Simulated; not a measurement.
Born–Oppenheimer molecular dynamics of ClGaH6Si (9 atoms, charge 0, multiplicity 1). It starts at the highest image of a converged band. Of that band: Neighbouring images differ by up to 1.2 eV, so the band resolves the path poorly. A vibrational analysis at the climbing image gives one clearly imaginary mode, 1278i cm⁻¹: a first-order saddle point.

All numbers below come from RKS PBE0-D4/def2-SVP.

```json
{
 "ensemble": "NVE (velocity Verlet)",
 "time step": "0.5 fs",
 "steps asked": "200",
 "starting velocities drawn for": "100 K",
 "seed": "3415"
}
```

First frame:

```xyz
9
Properties=species:S:1:pos:R:3
Ga -0.063 -0.192 -0.025
H 0.040 0.407 1.577
H 1.294 -0.103 -0.745
Cl -2.043 0.253 -0.750
Si -0.293 -2.592 0.987
H -0.771 -3.248 -0.269
H 1.015 -3.189 1.396
H -1.309 -2.827 2.058
H -0.116 -0.744 1.549
```

Task: What does the run give?

Result: The run went to its last step.

```
steps done                                               : 200
time covered                                             : 100 fs
mean temperature over the second half                    : 1228 K
spread of the potential energy over the second half      : 10.5 meV per atom
mean potential energy of the second half above the start : -113.5 meV per atom
```

The conserved energy stayed within 0.17 meV per atom of its start (net change -0.13 meV per atom), so the integration is sound. The kinetic energy rose, since the run started high on the potential surface and went downhill. It ends in pieces (ClGaH4Si + H2), so much of that is their flight and rotation, not heat. A run of 0.1 ps of so small a system gives no equilibrium averages. The orbitals stay closed-shell, which can raise the energy where a bond breaks towards radicals; this wasn't checked here.

Task: What happens to the structure?

Result: Between its relaxed ends the band would form Ga1–Si5, H2–H9 and break Ga1–H2, Si5–H9. These pairs go: Ga1–Si5 2.61 → 2.50 Å, H2–H9 1.16 → 0.75 Å, Ga1–H2 1.71 → 8.07 Å, Si5–H9 1.94 → 9.75 Å. In the last frame they stand as after the step (other bonds may differ from the relaxed reactants and products). Also parted: Ga1–H9 1.67 → 8.65 Å. It ends as ClGaH4Si + H2. Pairs count as bonded within 1.25 times the sum of covalent radii (0.12 Å more for H–H). The details hang on the random start.

Task: How do temperature and energy run in time?

Result: 
```
time (fs)  T (K)  potential energy less start (eV)  conserved less start (meV/atom)
        0    100                             0.000                             0.00
        3     56                             0.040                             0.04
        6     54                             0.042                             0.03
        9     66                             0.031                             0.01
       12     36                             0.058                             0.05
       15    118                            -0.016                             0.03
       18    279                            -0.162                             0.02
       21    502                            -0.363                             0.09
       24    922                            -0.745                            -0.06
       27   1216                            -1.010                            -0.04
       30   1383                            -1.160                             0.06
       33   1446                            -1.217                             0.04
       36   1496                            -1.265                            -0.15
       39   1483                            -1.252                            -0.15
       42   1395                            -1.171                             0.05
       45   1329                            -1.111                             0.11
       48   1259                            -1.049                             0.01
       51   1238                            -1.031                            -0.14
       54   1173                            -0.972                            -0.09
       57   1110                            -0.913                             0.09
       60   1137                            -0.938                             0.05
       63   1130                            -0.932                            -0.04
       66   1153                            -0.954                            -0.11
       69   1115                            -0.919                            -0.02
       72   1087                            -0.892                             0.11
       75   1197                            -0.992                            -0.02
       78   1274                            -1.063                            -0.08
       81   1363                            -1.143                            -0.07
       84   1394                            -1.171                             0.02
       87   1361                            -1.140                             0.09
       90   1399                            -1.176                            -0.09
       93   1349                            -1.131                            -0.13
       96   1244                            -1.036                            -0.02
       99   1163                            -0.961                             0.10
```

Run time: 6.4 min on 2 threads of Intel(R) Xeon(R) Platinum 8375C CPU @ 2.90GHz (Ice Lake), on a shared host, peak memory 0.25 GiB.
